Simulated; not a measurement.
Reactions of `BBC[SiH3]`.

Program: an electronic-structure code. Geometries: PBE0-D4/def2-TZVP. ΔE: electronic, gas phase. CBS: MP2 limit from def2 TZ/QZ plus the TZ coupled-cluster correction, frozen cores. This one scheme is used for every species. Functionals use def2-TZVPP. def2 core potentials past Kr. For As, Ge, Sb outer-core shells are correlated without core-valence functions, which leaves a few kJ/mol of doubt a bond. Scalar relativity is left out up to krypton. One conformer a species, not always the lowest.

```json
{"reaction": "`BBC[SiH3]` + H₂O → `OBC[SiH3]` + BH₃", "CCSD(T)/CBS(def2) (eV)": "-1.47"}
{"reaction": "`BBC[SiH3]` + `[AsH3]` → `[SiH3]CB[AsH2]` + BH₃", "CCSD(T)/CBS(def2) (eV)": "-0.31"}
{"reaction": "`BBC[SiH3]` + `C=C(S)[SiH2][SiH3]` → `BC(=C)[SiH2][SiH3]` + `[SiH3]CBS`", "CCSD(T)/CBS(def2) (eV)": "?"}
{"reaction": "`BBC[SiH3]` + `CB(O)S` → `BB(C)C[SiH3]` + `OBS`", "CCSD(T)/CBS(def2) (eV)": "0.04"}
{"reaction": "`BBC[SiH3]` + `C=C[SiH2][GeH3]` → `C=CBC[SiH3]` + `B[SiH2][GeH3]`", "CCSD(T)/CBS(def2) (eV)": "?"}
{"reaction": "`BBC[SiH3]` + `CNC(N)=O` → `NC(=O)N[SiH3]` + `BBCC`", "CCSD(T)/CBS(def2) (eV)": "-0.61"}
{"reaction": "`BBC[SiH3]` + `[CH3][SbH][OH]` → `[OH][SbH][SiH3]` + `BBCC`", "CCSD(T)/CBS(def2) (eV)": "0.26"}
{"reaction": "`BBC[SiH3]` + `BS` → `BSB` + `BC[SiH3]`", "CCSD(T)/CBS(def2) (eV)": "-0.80"}
{"reaction": "`BBC[SiH3]` + `FC1C[SiH2][SiH2]1` → `BC1C[SiH2][SiH2]1` + `FBC[SiH3]`", "CCSD(T)/CBS(def2) (eV)": "?"}
{"reaction": "`BBC[SiH3]` + `[SiH3][AlH][CH2]CCl` → `BBCCCl` + `[SiH3][CH2][AlH][SiH3]`", "CCSD(T)/CBS(def2) (eV)": "0.00"}
```

(1) Fill in the missing values. (Estimate.)

Largest T1 diagnostic: 0.015, for `BS`.

Results:

(1) The calculation gave: `BBC[SiH3]` + `C=C(S)[SiH2][SiH3]` → `BC(=C)[SiH2][SiH3]` + `[SiH3]CBS`: -1.70 eV; `BBC[SiH3]` + `C=C[SiH2][GeH3]` → `C=CBC[SiH3]` + `B[SiH2][GeH3]`: -0.19 eV; `BBC[SiH3]` + `FC1C[SiH2][SiH2]1` → `BC1C[SiH2][SiH2]1` + `FBC[SiH3]`: -2.68 eV.

Wall times of runs on species here (3 to 15 atoms): PBE0-D4/def2-TZVPP single point (29 runs), 0.2 to 6 s each; PBE0-D4/def2-TZVP relaxation (29 runs), 0.8 s to 2.3 min each; PBE0-D4/def2-TZVP vibrational analysis (18 runs), 0.8 s to 3.5 min each; CCSD(T)/def2-TZVPP single point (29 runs), 0.3 s to 17 min each. They ran on 2 to 4 threads of various AMD EPYC, Arm Neoverse and Intel Xeon processors (where recorded). Some hosts were shared with other jobs. The program was a development build.
